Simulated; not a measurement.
An input meant for LiCp (C₅H₅Li) (charge 0, singlet).

```yaml
crystal:
  periodic: [false, false, false]
  atoms:
    - {symbol: Li, position_ang: [-0.025400, 0.018779, -1.561371]}
    - {symbol: C, position_ang: [-0.910432, 0.785978, 0.169976]}
    - {symbol: C, position_ang: [0.469562, 1.110015, 0.151219]}
    - {symbol: C, position_ang: [1.203909, -0.102382, 0.125417]}
    - {symbol: C, position_ang: [0.277749, -1.175711, 0.126563]}
    - {symbol: C, position_ang: [-1.028961, -0.626668, 0.155333]}
    - {symbol: H, position_ang: [-1.735538, 1.498012, 0.212801]}
    - {symbol: H, position_ang: [0.892447, 2.115065, 0.177103]}
    - {symbol: H, position_ang: [2.290786, -0.193581, 0.127888]}
    - {symbol: H, position_ang: [0.527141, -2.237510, 0.130217]}
    - {symbol: H, position_ang: [-1.961253, -1.191986, 0.184865]}
basis:
  gaussian: {orbitals: def2-SVPD, nuclear_model: gaussian}
total_charge: 1
magnetization: {spin_polarized: true, initial_magnetization: 5}
hamiltonian: {xc: {name: revPBE0}, dispersion: d4}
output: {forces: true}
```

```sh
$ dft run in.yaml --threads 4 --pin off --events-out ev --progress --plain --max-ram 3916MiB
```

It prints (some lines left out):

```
Functional definition: revPBE0
1314 factors; their error is unknown
mean field evaluation 1: about -5431.3957 eV, gradient 4.9e1 eV
mean field evaluation 2: about -5413.6754 eV, gradient 7.3e1 eV
mean field evaluation 4: about -5443.9575 eV, gradient 8.1e0 eV
mean field evaluation 8: about -5444.3200 eV, gradient 4.8e-1 eV
mean field evaluation 16: about -5445.5748 eV, gradient 2.7e-1 eV
mean field -5445.57559801 eV, -200.1212120830 hartree, gradient 2.5e-5 eV, S^2 8.769039; 4 other end points of the search recorded, 0 dependent functions left out
reference -5445.57567482 eV, -200.1212149058 hartree; 21, 16 occupied and 131, 136 virtual orbitals, 1314 factors
Total energy: -5446.02412956 eV, -200.1376953135 hartree
Atom 0 at    -0.025400     0.018779    -1.561371 Å, force    -0.022948     0.016972    -1.411359 eV/Å
Atom 1 at    -0.910432     0.785978     0.169976 Å, force    -5.627655     4.854919     0.210496 eV/Å
Atom 2 at     0.469562     1.110015     0.151219 Å, force     2.882770     6.853142     0.091311 eV/Å
Atom 3 at     1.203909    -0.102382     0.125417 Å, force     7.408999    -0.620529    -0.054452 eV/Å
Atom 4 at     0.277749    -1.175711     0.126563 Å, force     1.699339    -7.238340    -0.065640 eV/Å
Atom 5 at    -1.028961    -0.626668     0.155333 Å, force    -6.358092    -3.852785     0.127947 eV/Å
Atom 6 at    -1.735538     1.498012     0.212801 Å, force     0.128933    -0.110690     0.216779 eV/Å
Atom 7 at     0.892447     2.115065     0.177103 Å, force    -0.060798    -0.155070     0.218750 eV/Å
Atom 8 at     2.290786    -0.193581     0.127888 Å, force    -0.161530     0.010982     0.224645 eV/Å
Atom 9 at     0.527141    -2.237510     0.130217 Å, force    -0.034362     0.158296     0.221409 eV/Å
Atom 10 at    -1.961253    -1.191986     0.184865 Å, force     0.145344     0.083102     0.220115 eV/Å
Dipole moment:    -0.014776     0.010930    -0.908655 e Å
```

In this input the spin is set far too high (5 unpaired electrons typed, 0 in the singlet as meant). The run converged. The result belongs to that input, not to the species as meant.

Time and hardware: the run behind this (11 atoms in its input) took 5.5 s of wall time on 4 threads of Arm Neoverse V2. The host was shared, so the time is rough. The program was a development build.
